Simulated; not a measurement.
**Nudged elastic band run: CH2BCl2F**

Input file:

```yaml
crystal:
  periodic: [false, false, false]
  atoms:
    - { symbol: F, position_ang: [1.694171, -0.966069, 0.030895] }
    - { symbol: B, position_ang: [0.397957, -0.773456, 0.19239] }
    - { symbol: Cl, position_ang: [-0.557549, -2.106839, 0.829934] }
    - { symbol: C, position_ang: [-0.318727, 0.575044, -0.15353] }
    - { symbol: Cl, position_ang: [0.775655, 1.829657, -0.796019] }
    - { symbol: H, position_ang: [-0.815312, 0.975956, 0.744377] }
    - { symbol: H, position_ang: [-1.114996, 0.397708, -0.893746] }
basis:
  gaussian: { orbitals: cc-pVDZ }
hamiltonian:
  xc: pbe0
  dispersion: d4
neb:
  order_check: false
  images: 7
  f_tol: 0.03
  max_iterations: 49
  final_atoms:
    - { symbol: F, position_ang: [-0.78271825, -1.68383922, 0.6577671] }
    - { symbol: B, position_ang: [0.16586003, -0.8421434, 0.25266172] }
    - { symbol: Cl, position_ang: [1.81330496, -1.41974335, 0.2369745] }
    - { symbol: C, position_ang: [-0.29033692, 0.59764167, -0.17134757] }
    - { symbol: Cl, position_ang: [0.99891459, 1.68920611, -0.73087084] }
    - { symbol: H, position_ang: [-0.80034707, 1.07607815, 0.6809801] }
    - { symbol: H, position_ang: [-1.04347835, 0.51480103, -0.971864] }
  initial_path:
    images:
      - { positions_ang: [[1.694171, -0.966069, 0.030895], [0.397957, -0.773456, 0.19239], [-0.557549, -2.106839, 0.829934], [-0.318727, 0.575044, -0.15353], [0.775655, 1.829657, -0.796019], [-0.815312, 0.975956, 0.744377], [-1.114996, 0.397708, -0.893746]] }
      - { positions_ang: [[1.57027617, -0.94900246, 0.39723675], [0.38013189, -0.76860864, 0.21587104], [-0.42615739, -2.14328894, 0.43528678], [-0.30066301, 0.59580304, -0.13404484], [0.62744725, 1.66497872, -1.01838992], [-0.60478901, 1.0872007, 0.73294061], [-1.18504691, 0.44491859, -0.67459942]] }
      - { positions_ang: [[1.44638133, -0.93193592, 0.7635785], [0.36230678, -0.76376129, 0.23935208], [-0.29476578, -2.17973889, 0.04063956], [-0.28259901, 0.61656208, -0.11455969], [0.4792395, 1.50030044, -1.24076085], [-0.39426601, 1.19844541, 0.72150423], [-1.25509781, 0.49212917, -0.45545283]] }
      - { positions_ang: [[1.3224865, -0.91486939, 1.12992026], [0.34448166, -0.75891393, 0.26283312], [-0.16337417, -2.21618883, -0.35400766], [-0.26453502, 0.63732112, -0.09507453], [0.33103175, 1.33562215, -1.46313177], [-0.18374302, 1.30969011, 0.71006784], [-1.32514872, 0.53933976, -0.23630625]] }
      - { positions_ang: [[1.19859167, -0.89780285, 1.49626201], [0.32665655, -0.75406657, 0.28631416], [-0.03198255, -2.25263877, -0.74865488], [-0.24647103, 0.65808016, -0.07558937], [0.182824, 1.17094387, -1.6855027], [0.02677998, 1.42093482, 0.69863145], [-1.39519962, 0.58655034, -0.01715966]] }
      - { positions_ang: [[0.70326419, -1.09431194, 1.28663828], [0.28645742, -0.77608578, 0.27790105], [0.42933933, -2.04441491, -0.50224754], [-0.2574375, 0.64297054, -0.09952892], [0.38684665, 1.30050943, -1.44684473], [-0.18000178, 1.33472065, 0.69421862], [-1.3072693, 0.56861301, -0.25583575]] }
      - { positions_ang: [[0.20793671, -1.29082104, 1.07701455], [0.24625829, -0.79810499, 0.26948794], [0.89066121, -1.83619106, -0.25584019], [-0.26840397, 0.62786092, -0.12346847], [0.5908693, 1.43007499, -1.20818677], [-0.38678355, 1.24850649, 0.68980578], [-1.21933898, 0.55067569, -0.49451183]] }
      - { positions_ang: [[-0.28739077, -1.48733013, 0.86739083], [0.20605916, -0.8201242, 0.26107483], [1.35198308, -1.6279672, -0.00943284], [-0.27937045, 0.6127513, -0.14740802], [0.79489194, 1.55964055, -0.96952881], [-0.59356531, 1.16229232, 0.68539294], [-1.13140866, 0.53273836, -0.73318792]] }
      - { positions_ang: [[-0.78271825, -1.68383922, 0.6577671], [0.16586003, -0.8421434, 0.25266172], [1.81330496, -1.41974335, 0.2369745], [-0.29033692, 0.59764167, -0.17134757], [0.99891459, 1.68920611, -0.73087084], [-0.80034707, 1.07607815, 0.6809801], [-1.04347835, 0.51480103, -0.971864]] }
```

Launched with:

```bash
$ dft run input.yaml --threads 1 --pin off --max-ram 2048MiB --backend cpu --events-out ev --progress --plain --runs-dir out
```

Output, in part (warnings, iteration lines, the closing report on the highest movable image, with atoms numbered from 0):

```
NEB end point (image 0): max|allowed force component| = 1.821e-3 eV/Å (the criterion of neb.relax_end_points is 1.000e-2)
NEB end point (image 8): max|allowed force component| = 5.952e-3 eV/Å (the criterion of neb.relax_end_points is 1.000e-2)
NEB iter   1: max|band force component| = 7.321e1 eV/Å  barrier→ = 21.0036 eV  barrier← = 20.9775 eV  Δτ_max = 0.2000 Å  (228 SCF iters)
NEB iter   2: max|band force component| = 1.510e1 eV/Å  barrier→ = 4.9434 eV  barrier← = 4.9174 eV  Δτ_max = 0.2000 Å  (211 SCF iters)
NEB iter   3: max|band force component| = 9.036e0 eV/Å  barrier→ = 2.0936 eV  barrier← = 2.0676 eV  Δτ_max = 0.1937 Å  (207 SCF iters)
NEB iter   4: max|band force component| = 4.207e0 eV/Å  barrier→ = 0.6854 eV  barrier← = 0.6594 eV  Δτ_max = 0.1859 Å  (227 SCF iters)
NEB iter   5: max|band force component| = 1.822e0 eV/Å  barrier→ = 0.2051 eV  barrier← = 0.1791 eV  Δτ_max = 0.1125 Å  (219 SCF iters)
NEB iter   6: max|band force component| = 6.400e-1 eV/Å  barrier→ = 0.0730 eV  barrier← = 0.0470 eV  Δτ_max = 0.0563 Å  (208 SCF iters)
NEB iter   7: max|band force component| = 4.676e-1 eV/Å  barrier→ = 0.0589 eV  barrier← = 0.0329 eV  CI = image 6  Δτ_max = 0.0334 Å  (199 SCF iters)
NEB iter   8: max|band force component| = 2.621e-1 eV/Å  barrier→ = 0.0545 eV  barrier← = 0.0284 eV  CI = image 6  Δτ_max = 0.0076 Å  (203 SCF iters)
NEB iter   9: max|band force component| = 3.830e-2 eV/Å  barrier→ = 0.0530 eV  barrier← = 0.0270 eV  CI = image 6  Δτ_max = 0.0260 Å  (167 SCF iters)
NEB iter  10: max|band force component| = 1.755e-2 eV/Å  barrier→ = 0.0536 eV  barrier← = 0.0276 eV  CI = image 6  Δτ_max = 0.0000 Å  (383 SCF iters)
Total energy: -29498.52577011 eV, -1084.0508272325 hartree
Atom 0 at     0.239749    -1.119588     1.624737 Å, force    -0.009301    -0.009795    -0.002178 eV/Å
Atom 1 at     0.254838    -0.784982     0.338976 Å, force     0.006293     0.008212    -0.001730 eV/Å
Atom 2 at     0.882004    -1.960224    -0.796621 Å, force     0.000292     0.003326     0.007589 eV/Å
Atom 3 at    -0.324501     0.607595    -0.105919 Å, force     0.008663     0.001675    -0.006184 eV/Å
Atom 4 at     0.788959     1.451549    -1.226227 Å, force    -0.004178     0.000603    -0.003671 eV/Å
Atom 5 at    -0.499515     1.265800     0.756032 Å, force     0.002373    -0.003339    -0.001931 eV/Å
Atom 6 at    -1.280335     0.471851    -0.636677 Å, force    -0.004143    -0.000682     0.008105 eV/Å
Dipole moment:    -0.312997     0.052239     0.131460 e Å
```

It converged. Beside the main top the profile has a ripple of under 15 meV (maxima at images 3, 6), which may be a very shallow well or noise. A vibrational analysis at the climbing image gives one clearly imaginary mode, 47i cm⁻¹: a first-order saddle point.

Final band (atoms are numbered from 1 in the order of the input):

| image | path coordinate (Å) | energy (kcal/mol) | dihedral Cl3–B2–C4–Cl5 (°) |
| --- | --- | --- | --- |
| 0 | 0.00 | 0.0 | -180 |
| 1 | 0.55 | 0.3 | -159 |
| 2 | 1.10 | 0.9 | -138 |
| 3 | 1.64 | 1.0 | -115 |
| 4 | 2.19 | 0.8 | -93 |
| 5 | 2.74 | 1.1 | -71 |
| 6 | 3.29 | 1.2 | -49 |
| 7 | 3.89 | 0.8 | -24 |
| 8 | 4.50 | 0.6 | 1 |

The run took 3.6 min on 1 thread of AMD EPYC 7R13 Processor (Zen 3), on a shared host, peak memory 0.2 GiB.
